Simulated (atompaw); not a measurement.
# Pseudopotential generation for iron: PAW (atompaw), LDA (PW92), scalar-relativistic.

- Element: Fe (Z = 26)
- Generator: atompaw 4.2.0.5
- Type: PAW
- Functional: LDA (PW92)
- Relativity: scalar-relativistic
- Frozen core: [Ne]
- Valence charge: 16
- Reference configuration: 3s2 3p6 3d5 4s0 4p0 (charge +3)
- Partial waves: 3s (bound): rc 0.85 bohr; 4s (bound, empty): rc 1.60 bohr; 3p (bound): rc 1.00 bohr; 4p (bound, empty): rc 1.60 bohr; 3d (bound): rc 1.60 bohr; 3d channel at -0.35 Ry: rc 1.60 bohr
- Local potential: bessel scheme, radius 0.98 bohr
- Core correction: smooth core density matched at 1.05 bohr
- Augmentation charge: besselshape compensation charge, radius 1.30 bohr; PAW radius 1.60 bohr; waves and projectors: custom polynom2 7 10 vanderbiltortho

(1) Is the overlap operator S = 1 + Σ q|β⟩⟨β| positive definite (Bessel basis up to 400 Ry)?

A Bessel basis up to 400 Ry misses an occupied level by 0.03 Ry, so cutoffs and ghosts were not judged.

Results:

(1) Yes: its lowest eigenvalue is 0.60 (s channel).

Cost: the atompaw run behind this took 1.8 s of wall time on one thread (processor not recorded).
